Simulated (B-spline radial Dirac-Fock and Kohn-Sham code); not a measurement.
**Bh⁵⁺: non-radiative channels of the N6 vacancy**

System: bohrium as Bh⁵⁺, configuration [Rn] 5f14 6d2 (predicted ground configuration).

Input of the calculation (task.json; shells as n, l, electrons):

```json
{"items": [{
  "Z": 107,
  "q": 5,
  "cfg": [[1, 0, 2], [2, 0, 2], [2, 1, 6], [3, 0, 2], [3, 1, 6], [3, 2, 10], [4, 0, 2], [4, 1, 6], [4, 2, 10], [4, 3, 14], [5, 0, 2], [5, 1, 6], [5, 2, 10], [5, 3, 14], [6, 0, 2], [6, 1, 6], [6, 2, 2]],
  "A": 270,
  "rrms": 5.9733,
  "do": ["binding", "quiet", "decay"],
  "holes": ["K", "L1", "L2", "L3", "M1", "M2", "M3", "M4", "M5", "N1", "N2", "N3", "N4", "N5", "N6", "N7"]
}]}
```

Launch: `python xray_run.py task.json out`

Model: one-electron (LDA, Dirac) transition rates at Dirac-Fock energies. Program: a radial atomic solver. Kinetic energies are configuration averages from the vacuum level; the two-hole energies are estimated from single-hole states.

```tsv
transition	kinetic energy (eV)	width (meV)	share (%)
N6-O1O6	67.48	97.6	8.1
N6-O1O7	71.74	25.6	2.1
N6-O3O4	123.9	38.2	3.2
N6-O3O5	148.2	24.0	2.0
N6-O2O6	168.6	89.8	7.4
N6-O3O6	320.2	133	11.0
N6-O4O6	469.9	119	9.9
N6-O5O6	490.6	181	15.0
N6-O6O6	664.4	125	10.3
N6-O6O7	668.0	204	16.9
```

The listed channels hold 86 % of the non-radiative rate. Summed by principal shells, of 1.21 eV in all: NOO 91.0 %, NOP 9.0 %.
